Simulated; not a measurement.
Values are calculated unless marked as measured or tabulated.
All-electron atom: Lu2+ in [Xe] 4f14 7s1 (not the ground configuration).

Code: a radial shooting solver on a logarithmic mesh with Libxc functionals. Model: Dirac Kohn-Sham, LDA (Slater exchange, Perdew-Wang correlation), spin-unpolarised, spherical densities, point nucleus.

Energy parts (eV):
part                      energy
total                 -396500.05
kinetic                441970.47
electron-nucleus      -984893.07
Hartree                154385.30
exchange-correlation    -7962.75

Orbitals (lengths in bohr, moments of r in powers of bohr; r(90%) holds 90 % of the orbital's charge):
\begin{tabular}{lrrrrr}
orbital & occ. & eigenvalue (eV) & r(90%) & <r^2> & <r> \\ \hline
1s1/2 & 2 & -63131.18 & 0.0351 & 0.0005126 & 0.01933 \\
2s1/2 & 2 & -10758.76 & 0.127 & 0.007868 & 0.08128 \\
2p1/2 & 2 & -10272.62 & 0.112 & 0.005645 & 0.06743 \\
2p3/2 & 4 & -9156.255 & 0.122 & 0.006854 & 0.07504 \\
3s1/2 & 2 & -2453.989 & 0.312 & 0.05168 & 0.2123 \\
3p1/2 & 2 & -2238.624 & 0.304 & 0.04759 & 0.2021 \\
3p3/2 & 4 & -2000.575 & 0.324 & 0.05431 & 0.2164 \\
3d3/2 & 4 & -1633.988 & 0.296 & 0.04239 & 0.1899 \\
3d5/2 & 6 & -1581.971 & 0.302 & 0.04424 & 0.1943 \\
4s1/2 & 2 & -505.0139 & 0.688 & 0.2585 & 0.4781 \\
4p1/2 & 2 & -417.3720 & 0.707 & 0.2683 & 0.4851 \\
4p3/2 & 4 & -363.0043 & 0.755 & 0.3058 & 0.5181 \\
4d3/2 & 4 & -218.7130 & 0.815 & 0.3405 & 0.5412 \\
4d5/2 & 6 & -208.7905 & 0.832 & 0.3552 & 0.5529 \\
4f5/2 & 6 & -32.0826 & 1.22 & 0.6597 & 0.7095 \\
4f7/2 & 8 & -30.5511 & 1.25 & 0.6895 & 0.7239 \\
5s1/2 & 2 & -82.5879 & 1.68 & 1.532 & 1.167 \\
5p1/2 & 2 & -58.0997 & 1.91 & 1.917 & 1.300 \\
5p3/2 & 4 & -50.9696 & 2.06 & 2.238 & 1.405 \\
7s1/2 & 1 & -9.0648 & 8.28 & 39.54 & 5.975 \\
\end{tabular}

The highest occupied level is 7s1/2 at -9.065 eV. Summed over all electrons, <r^2> = 71.54 bohr^2, which gives a Langevin (diamagnetic) susceptibility term of -56.7 x 10^-6 cm^3/mol.

The run behind this took 0.21 s of wall time on one thread (processor not recorded).
